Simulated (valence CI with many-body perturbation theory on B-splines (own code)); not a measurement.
E1 line list for Bk83+

Level of theory: valence CI with perturbative core correlation (CI+MBPT): four valence electrons over a frozen Dirac-Fock core [Ne], radial functions for each j: 11 s, 11 p, 9 d, 7 f, 5 g, 2 h, 1 i, with the one-electron correlation potential Σ1, the two-electron term Σ2, the three-electron term Σ3, Breit, model QED; selected CI, second order for the rest (own B-spline code, finite nucleus).

The last digits are not significant, and no measured levels were compared; by estimate large intervals hold to a few tenths of a per cent, small ones and those within an open d or f shell to about a per cent.

Lines 51 to 100 of 279 in falling wavelength, among levels below 30385 × 10³ cm⁻¹, chosen from the strongest by gf and those to the six lowest levels. Wavelengths and rates use the calculated energies. Electric multipoles are in the length gauge, E1 and E2 with the static RPA response of the core. Weak lines are less certain than strong ones. Lines between different terms over intervals too small for the method are left out, as are lines whose strength nearly cancels. The highest levels of a list are the least certain.

Levels are named by their leading jj configuration (3d3/2^4 stands for four electrons in 3d with j = 3/2), which in mixed levels can hold well under half, so a name can repeat and another be missing. Letters in brackets count levels of one name in rising energy.

```tsv
λ vac (Å)	Upper	Lower	A (s⁻¹)	log gf	Branch %
41.49	(3s 3p1/2 3p3/2 3d5/2) J=3 [c]	(3s^2 3p3/2 3d5/2) J=4	6.62e+10	-0.92	0.4
41.23	(3s 3p1/2^2 3p3/2) J=1	(3s^2 3p1/2 3p3/2) J=1	3.38e+10	-1.59	0.6
41.21	(3s 3p1/2 3d3/2^2) J=2 [a]	(3s 3p1/2 3p3/2 3d3/2) J=3 [a]	4.73e+10	-1.22	3.5
41.02	(3s 3p1/2 3p3/2 3d5/2) J=4 [c]	(3s^2 3p3/2 3d5/2) J=4	3.68e+10	-1.08	0.3
40.74	(3s 3p1/2 3p3/2 3d3/2) J=2 [d]	(3s^2 3p3/2 3d3/2) J=3	5.94e+10	-1.13	0.1
40.30	(3p1/2^2 3p3/2^2) J=2	(3s 3p1/2 3p3/2^2) J=3	1.36e+11	-0.78	1.3
40.25	(3s 3p1/2 3d3/2^2) J=3	(3s 3p1/2 3p3/2 3d3/2) J=4	1.10e+11	-0.73	5.1
39.95	(3s^2 3p1/2 3d3/2) J=2	(3s^2 3p1/2 3p3/2) J=1	9.71e+07	-3.94	0.4
39.93	(3s 3p1/2 3d3/2^2) J=2 [b]	(3p1/2^2 3p3/2^2) J=2	3.76e+10	-1.35	0.3
39.31	(3p1/2^2 3p3/2 3d3/2) J=1	(3p1/2^2 3p3/2^2) J=2	1.42e+11	-1.00	1.7
39.08	(3s 3p1/2^2 3d3/2) J=1	(3s 3p1/2^2 3p3/2) J=2	1.38e+10	-2.02	11.5
37.75	(3s 3p1/2^2 3d3/2) J=2	(3s 3p1/2^2 3p3/2) J=2	1.61e+10	-1.76	13.5
37.44	(3p1/2^2 3p3/2 3d3/2) J=3	(3s 3p1/2 3p3/2 3d3/2) J=4	4.65e+10	-1.17	0.2
37.16	(3s 3p1/2 3d3/2^2) J=2 [b]	(3s 3p1/2 3p3/2 3d3/2) J=3 [a]	5.45e+10	-1.25	0.4
33.36	(3s^2 3p1/2 3d3/2) J=1	(3s^2 3p1/2 3p3/2) J=2	2.18e+10	-1.96	0.0
32.32	(3s^2 3p1/2 3d3/2) J=1	(3s^2 3p1/2 3p3/2) J=1	2.22e+09	-2.98	0.0
23.77	(3s 3p1/2 3p3/2 3d5/2) J=2 [b]	(3s^2 3p3/2 3d3/2) J=2	7.99e+10	-1.47	1.2
23.45	(3s 3p1/2^2 3d5/2) J=2	(3s^2 3p1/2 3d3/2) J=1	1.37e+11	-1.25	11.3
23.20	(3s 3p1/2 3p3/2 3d5/2) J=4 [b]	(3s^2 3p3/2 3d3/2) J=3	6.06e+10	-1.36	2.2
22.33	(3s 3p1/2 3p3/2 3d5/2) J=3 [d]	(3s^2 3p3/2 3d3/2) J=2	5.93e+10	-1.51	0.3
22.06	(3s 3p1/2 3p3/2 3d5/2) J=1 [a]	(3s 3p1/2 3p3/2^2) J=1 [b]	1.60e+11	-1.46	7.7
21.33	(3s 3p1/2^2 3d5/2) J=3	(3s^2 3p1/2 3d3/2) J=2	1.53e+10	-2.14	1.3
21.18	(3s 3p1/2 3p3/2 3d5/2) J=1 [b]	(3s 3p1/2 3p3/2^2) J=1 [b]	1.61e+11	-1.49	1.9
20.83	(3s 3p1/2 3p3/2 3d5/2) J=2 [b]	(3s 3p1/2 3p3/2^2) J=2 [b]	3.37e+11	-0.96	5.2
20.60	(3s 3p1/2^2 3d5/2) J=2	(3s^2 3p1/2 3d3/2) J=2	3.10e+08	-4.01	0.0
20.54	(3s 3p1/2 3p3/2 3d5/2) J=3 [c]	(3s 3p1/2 3p3/2^2) J=2 [b]	1.94e+11	-1.07	1.0
20.54	(3s 3p1/2 3p3/2 3d5/2) J=1 [c]	(3s 3p1/2 3p3/2^2) J=1 [b]	3.80e+11	-1.14	9.1
20.49	(3s 3p1/2 3p3/2 3d5/2) J=1 [a]	(3s 3p1/2 3p3/2^2) J=0	3.33e+11	-1.20	16.1
20.49	(3s^2 3p3/2 3d5/2) J=2	(3s^2 3p3/2^2) J=2	8.19e+11	-0.59	83.5
20.49	(3s^2 3d3/2 3d5/2) J=3	(3s^2 3p3/2 3d3/2) J=2	1.11e+12	-0.31	2.1
20.42	(3s 3p1/2 3p3/2 3d5/2) J=0	(3s 3p1/2 3p3/2^2) J=1 [b]	1.31e+12	-1.09	28.7
20.32	(3s^2 3p1/2 3d5/2) J=2	(3s^2 3p1/2 3p3/2) J=2	1.66e+11	-1.29	11.9
20.27	(3s 3p1/2^2 3d5/2) J=2	(3s 3p1/2^2 3p3/2) J=1	7.77e+11	-0.62	64.0
20.23	(3s 3p1/2 3p3/2 3d5/2) J=3 [b]	(3s 3p1/2 3p3/2^2) J=3	8.65e+11	-0.43	20.5
20.22	(3s 3p1/2 3p3/2 3d5/2) J=2 [a]	(3s 3p1/2 3p3/2^2) J=2 [a]	8.01e+11	-0.61	18.6
20.21	(3s^2 3p1/2 3d5/2) J=3	(3s^2 3p1/2 3p3/2) J=2	1.09e+12	-0.33	100.0
20.06	(3s^2 3d3/2 3d5/2) J=2	(3s^2 3p3/2 3d3/2) J=2	4.99e+11	-0.82	0.9
20.03	(3s 3p1/2 3p3/2 3d5/2) J=4 [b]	(3s 3p1/2 3p3/2^2) J=3	7.50e+11	-0.39	27.5
20.02	(3s 3p1/2 3p3/2 3d5/2) J=2 [d]	(3s 3p1/2 3p3/2^2) J=1 [b]	1.43e+12	-0.37	4.1
20.01	(3s^2 3p3/2 3d5/2) J=1	(3s^2 3p3/2^2) J=0	1.31e+12	-0.63	75.7
19.98	(3s^2 3d3/2 3d5/2) J=2	(3s^2 3p3/2 3d3/2) J=1	8.94e+11	-0.57	1.6
19.93	(3s^2 3p1/2 3d5/2) J=2	(3s^2 3p1/2 3p3/2) J=1	1.22e+12	-0.44	88.1
19.91	(3s 3p1/2^2 3d5/2) J=3	(3s 3p1/2^2 3p3/2) J=2	1.03e+12	-0.37	90.1
19.89	(3s^2 3d3/2 3d5/2) J=3	(3s^2 3p3/2 3d3/2) J=3	1.58e+11	-1.18	0.3
19.89	(3s 3p1/2 3p3/2 3d5/2) J=2 [c]	(3s 3p1/2 3p3/2^2) J=1 [a]	1.24e+12	-0.43	19.5
19.86	(3s 3p1/2 3p3/2 3d5/2) J=2 [b]	(3s 3p1/2 3p3/2^2) J=3	2.81e+11	-1.08	4.3
19.85	(3s 3p1/2 3p3/2 3d5/2) J=1 [c]	(3s 3p1/2 3p3/2^2) J=1 [a]	8.91e+11	-0.80	21.3
19.81	(3s 3p1/2 3p3/2 3d5/2) J=3 [a]	(3s 3p1/2 3p3/2^2) J=2 [a]	1.60e+12	-0.18	82.8
19.79	(3s^2 3d3/2 3d5/2) J=1	(3s^2 3p3/2 3d3/2) J=0	6.76e+11	-0.92	1.3
19.78	(3s^2 3d3/2 3d5/2) J=1	(3s^2 3p3/2 3d3/2) J=1	6.24e+11	-0.96	1.2
```

The calculation behind this took 3.4 min of wall time on one thread of Arm Neoverse V1. The host was shared with other jobs.
